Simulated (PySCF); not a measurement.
Molecule: SMILES FC(F)(Br)Br, CBr₂F₂.

Molfile (atoms numbered from 1):
```
CBr2F2
     RDKit          3D

  5  4  0  0  0  0  0  0  0  0999 V2000
    0.4025    0.3455   -1.3049 F   0  0  0  0  0  0  0  0  0  0  0  0
    0.0475   -0.0946   -0.1119 C   0  0  0  0  0  0  0  0  0  0  0  0
    0.0890   -1.4139   -0.1245 F   0  0  0  0  0  0  0  0  0  0  0  0
   -1.7601    0.4835    0.2690 Br  0  0  0  0  0  0  0  0  0  0  0  0
    1.2960    0.5691    1.2101 Br  0  0  0  0  0  0  0  0  0  0  0  0
  1  2  1  0
  2  3  1  0
  2  4  1  0
  2  5  1  0
M  END
```

Geometry PBE0-D3(BJ)/def2-SVP throughout; GIAO in PySCF, gas phase, one conformer, non-relativistic; equivalent atoms averaged; basis pcSseg-2.

Question: How do the shifts δ (against CFCl3, TMS, HBr at the same level) depend on the functional? (ppm; last column core-seconds on shared hosts with different chips, so compare them loosely)

Answer: 
```
functional                    kind  F1/F3     C2  Br4/Br5  core-s
        HF            Hartree–Fock   13.3  133.2    971.1      22
       LDA                     LDA    8.1  167.3   1351.8      30
       PBE                     GGA    7.4  162.6   1259.5      38
      BLYP                     GGA    7.7  165.8   1300.4      36
      BP86                     GGA    7.4  162.8   1271.5      37
      OPBE                     GGA    5.9  154.7   1164.7      38
       KT2                     GGA    5.7  156.2   1245.5      40
       KT3                     GGA    5.2  154.4   1201.0      41
     B97-D                     GGA    7.2  160.1   1258.6      34
     B3LYP           global hybrid   10.0  160.4   1237.3      33
      PBE0           global hybrid   10.1  156.1   1178.1      35
  mPW1PW91           global hybrid   10.1  156.6   1181.9      35
      WP04           global hybrid    6.3  166.6   1280.1      24
     B97-2           global hybrid    9.1  155.1   1177.8      24
 BHandHLYP           global hybrid   12.0  151.1   1145.2      25
 CAM-B3LYP  range-separated hybrid   12.7  157.7   1232.0      64
   wB97X-D  range-separated hybrid    9.5  154.2   1181.4      35
   LC-wPBE  range-separated hybrid   15.2  153.9   1173.6      41
```

Question: Which nucleus moves most, in ppm?

Answer: Br4/Br5 (bromine bonded to C): from 971.1 ppm with HF to 1351.8 ppm with LDA. The smallest spread is 10.0 ppm, at F1/F3.

Relativistic effects, spin–orbit coupling among them, are left out; they matter for Br and for the light atoms bonded to it.

Hardware for the timed runs behind this: one thread of Arm Neoverse N1 (where recorded). Some machines were shared with other jobs.
